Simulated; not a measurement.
Species: Np47+. Configuration: [Kr] 4d10. All-electron calculation, scalar-relativistic Kohn-Sham, LB94 model potential, spin-polarised, spherical densities, finite nucleus; Fermi nuclear charge, rms radius 5.7436 fm. Program: a radial shooting solver on a logarithmic mesh with Libxc functionals.

Radial electron density D(r) = 4 pi r^2 rho(r):

```
   r/bohr * D(r) (the largest magnitude, 183, reaches the edge; | marks zero)
0.0005383 |  *
0.0006069 |   *
0.0006843 |   *
0.0007715 |    *
0.0008699 |     *
0.0009808 |      *
 0.001106 |       *
 0.001247 |        *
 0.001406 |          *
 0.001585 |           *
 0.001787 |             *
 0.001999 |               *
 0.002254 |                 *
 0.002541 |                    *
 0.002865 |                      *
  0.00323 |                         *
 0.003642 |                           *
 0.004107 |                              *
  0.00463 |                                 *
 0.005221 |                                   *
 0.005886 |                                     *
 0.006637 |                                      *
 0.007483 |                                       *
 0.008437 |                                       *
 0.009513 |                                       *
  0.01073 |                                      *
  0.01209 |                                     *
  0.01363 |                                    *
  0.01537 |                                   *
  0.01733 |                                   *
  0.01954 |                                   *
  0.02204 |                                     *
  0.02465 |                                        *
  0.02779 |                                            *
  0.03133 |                                                 *
  0.03533 |                                                    *
  0.03983 |                                                      *
  0.04491 |                                                      *
  0.05063 |                                                   *
  0.05709 |                                                *
  0.06437 |                                             *
  0.07258 |                                           *
  0.08183 |                                            *
  0.09226 |                                               *
    0.104 |                                                 *
   0.1173 |                                                  *
   0.1322 |                                              *
   0.1491 |                                       *
   0.1681 |                              *
   0.1895 |                       *
   0.2137 |                     *
    0.241 |                      *
   0.2717 |                        *
   0.3039 |                        *
   0.3426 |                    *
   0.3863 |               *
   0.4356 |        *
   0.4911 |    *
   0.5537 | *
   0.6243 |*
   0.7039 *
   0.7936 *
   0.8948 *
    1.009 *
```

D(r) has 4 maxima, at r = 0.00844, 0.0418, 0.113, 0.287 bohr, and minima at 0.0169, 0.0743, 0.217 bohr, inside which lie 1.83, 10.99, 29.10 electrons.

Time and hardware: the calculation behind this took 0.38 s (wall time) on one thread (processor not recorded).
